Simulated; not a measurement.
Species: neutral mendelevium. Configuration: [Hg] 5f13 6p5 7s2 6d1 (not the ground configuration). Calculated with a radial shooting solver on a logarithmic mesh with Libxc functionals: scalar-relativistic Kohn-Sham, LDA (Slater exchange, Perdew-Zunger correlation), spin-unpolarised, spherical densities, point nucleus.

Local quantities along the radius. ELF = 1/(1 + alpha^2) is the electron localisation function; alpha = (tau - tau_W)/tau_unif compares the Pauli kinetic energy density with that of the uniform gas; 4 pi r^2 rho is in e/bohr; s = |grad rho|/(2 (3 pi^2)^(1/3) rho^(4/3)) is the reduced gradient; r v_xc is r times the local exchange-correlation potential (hartree bohr). tau is taken from the large components.

r (bohr)	ELF	alpha	4 pi r^2 rho	s	r v_xc
0.0009413	1.000	0.01838	34.94	0.9934	-0.1359
0.001105	1.000	0.02036	41.91	0.9224	-0.1523
0.001296	0.999	0.02281	49.97	0.8625	-0.1704
0.001521	0.999	0.02587	59.16	0.8126	-0.1902
0.001785	0.999	0.02977	69.46	0.7720	-0.2116
0.002095	0.999	0.03482	80.79	0.7399	-0.2348
0.002458	0.998	0.04150	92.91	0.7161	-0.2595
0.002885	0.997	0.05055	105.5	0.7000	-0.2855
0.003386	0.996	0.06310	117.9	0.6916	-0.3126
0.003973	0.993	0.08100	129.5	0.6906	-0.3403
0.004662	0.989	0.1072	139.5	0.6969	-0.3679
0.005471	0.979	0.1468	146.8	0.7100	-0.3948
0.006421	0.958	0.2081	150.7	0.7286	-0.4202
0.007535	0.915	0.3049	150.7	0.7493	-0.4434
0.008842	0.827	0.4572	147.0	0.7651	-0.4640
0.01038	0.679	0.6869	140.8	0.7630	-0.4826
0.01218	0.504	0.9913	134.2	0.7234	-0.5012
0.01429	0.376	1.289	130.4	0.6303	-0.5239
0.01677	0.334	1.411	132.5	0.4949	-0.5558
0.01968	0.383	1.268	142.7	0.3661	-0.6011
0.02309	0.507	0.9856	160.3	0.2933	-0.6594
0.0271	0.646	0.7408	181.3	0.2864	-0.7249
0.0318	0.732	0.6048	198.5	0.3262	-0.7883
0.03732	0.745	0.5851	204.4	0.3897	-0.8401
0.0438	0.673	0.6976	196.0	0.4526	-0.8745
0.05139	0.515	0.9714	178.3	0.4751	-0.8948
0.06031	0.372	1.300	163.9	0.4059	-0.9185
0.07078	0.367	1.313	164.4	0.2705	-0.9709
0.08306	0.505	0.9891	180.7	0.1981	-1.058
0.09747	0.657	0.7220	197.9	0.2344	-1.151
0.1144	0.697	0.6598	196.1	0.3301	-1.211
0.1342	0.585	0.8431	170.5	0.4230	-1.222
0.1575	0.379	1.281	140.1	0.4082	-1.210
0.1848	0.337	1.402	129.7	0.2414	-1.246
0.2169	0.518	0.9640	141.3	0.1578	-1.354
0.2546	0.686	0.6764	150.1	0.2339	-1.459
0.2987	0.697	0.6593	133.2	0.3767	-1.483
0.3506	0.540	0.9227	96.66	0.5165	-1.412
0.4114	0.321	1.454	65.78	0.5050	-1.317
0.4828	0.340	1.392	54.26	0.3021	-1.309
0.5665	0.556	0.8944	53.82	0.2419	-1.381
0.6648	0.639	0.7512	50.79	0.3247	-1.435
0.7802	0.580	0.8517	41.78	0.4224	-1.427
0.9156	0.487	1.026	31.30	0.4836	-1.377
1.074	0.448	1.111	22.85	0.5145	-1.320
1.261	0.459	1.085	16.49	0.5661	-1.262
1.48	0.456	1.092	11.33	0.6725	-1.190
1.736	0.387	1.258	7.190	0.8252	-1.096
2.038	0.269	1.647	4.271	0.9754	-0.9916
2.391	0.184	2.105	2.545	1.037	-0.9001
2.806	0.184	2.104	1.644	1.000	-0.8389
3.293	0.281	1.601	1.145	1.013	-0.8011
3.864	0.416	1.184	0.7861	1.192	-0.7623
4.535	0.446	1.116	0.4876	1.566	-0.7043
5.322	0.310	1.490	0.2593	2.190	-0.6218
6.245	0.120	2.703	0.1153	3.209	-0.5204
7.329	0.026	6.152	0.04243	4.899	-0.4112
8.6	0.004	16.27	0.01300	7.745	-0.3067
10.09	0.000	46.04	0.003379	12.62	-0.2164
11.84	0.000	130.5	0.0007579	21.33	-0.1450

On this mesh the ELF has minima near r = 0.017, 0.071, 0.18, 0.41, 2.4 bohr, which separate the shells, and maxima near 0.037 (0.74), 0.11 (0.70), 0.30 (0.70), 0.66 (0.64), 1.3 (0.46), 4.5 (0.45).

Cost: the calculation behind this took 0.3 s of wall time on one thread (processor not recorded).
